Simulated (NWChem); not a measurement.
```
                SMILES    formula       geometry optimised at
-  -------------------  ---------  --------------------------
A   C(F)([SiH3])(F)C#N  C2H3F2NSi  B3LYP/6-31G* (spherical d)
B  F[C@H]1N=C[Si@@H]1F  C2H3F2NSi  B3LYP/6-31G* (spherical d)
C     C1[SiH2]C[SiH2]1    C2H8Si2  B3LYP/6-31G* (spherical d)
D        N#CC[SiH](F)F  C2H3F2NSi  B3LYP/6-31G* (spherical d)
```

Rank by solvation free energy in water, lowest first, as NWChem gives it at B3LYP/6-31G* with SMD on gas-phase geometries. Flexible species stand in one conformer each, which need not be the lowest.

D (-3.6 kcal/mol), B (-2.2 kcal/mol), A (1.9 kcal/mol), C (2.6 kcal/mol)
